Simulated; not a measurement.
Polarisabilities and homonuclear dispersion coefficients (atomic units). All-electron calculation, scalar-relativistic Kohn-Sham, LDA (Slater exchange, Perdew-Wang correlation), spin-polarised, spherical densities, finite nucleus; open shells are filled with parallel spins first (spin-orbit coupling, left out, can overturn this in heavy ions); Fermi nuclear charge, rms radius of each element as measured or else 0.836 A^(1/3) + 0.57 fm. Program: a radial shooting solver on a logarithmic mesh with Libxc functionals. Response by self-consistent Sternheimer equations with the Hartree and adiabatic LDA kernel, the relativistic mass of each level held fixed and spin-orbit coupling left out. For heavy and open-shell atoms this level of theory can miss by tens of per cent. "Uncoupled" leaves out the induced potential. Quadrupole and octupole values are given only where no p, d or f shell is open.

species       configuration  alpha1 (bohr^3)  alpha1, uncoupled  alpha2 (bohr^5)  alpha3 (bohr^7)     C6      C8  recommended alpha1
Fe             [Ar] 3d6 4s2            56.13              102.5                -                -  488.9       -            62 +/- 4
Sm             [Xe] 4f6 6s2            174.4              334.6                -                -   2768       -          192 +/- 20
Hg+      [Xe] 4f14 5d10 6s1            18.25              32.94            95.18            905.5  138.5    3461                   -
Zn            [Ar] 3d10 4s2            36.16              64.09            294.5             4495  257.5   11710       38.67 +/- 0.3
Ra                 [Rn] 7s2            218.4              377.9             6990           188400   4159  619100           246 +/- 4
Tm3+              [Xe] 4f12            4.842              9.681                -                -  24.63       -                   -
Zr3+               [Kr] 4d1            5.661              8.133                -                -  23.49       -                   -
Ca3+           [Ne] 3s2 3p5            2.537              4.084                -                -  6.827       -                   -
Ge        [Ar] 3d10 4s2 4p2            44.39              61.85                -                -  381.3       -            40 +/- 1
Ho            [Xe] 4f11 6s2            140.1              272.5                -                -   1999       -          165 +/- 10

Recommended values: Schwerdtfeger and Nagle, table of static dipole polarisabilities (2023 update), measured or computed.

Timing: 10 timed runs behind this needed 0.44 to 2.1 s of wall time each (median 1.1 s), on one thread (processor not recorded).
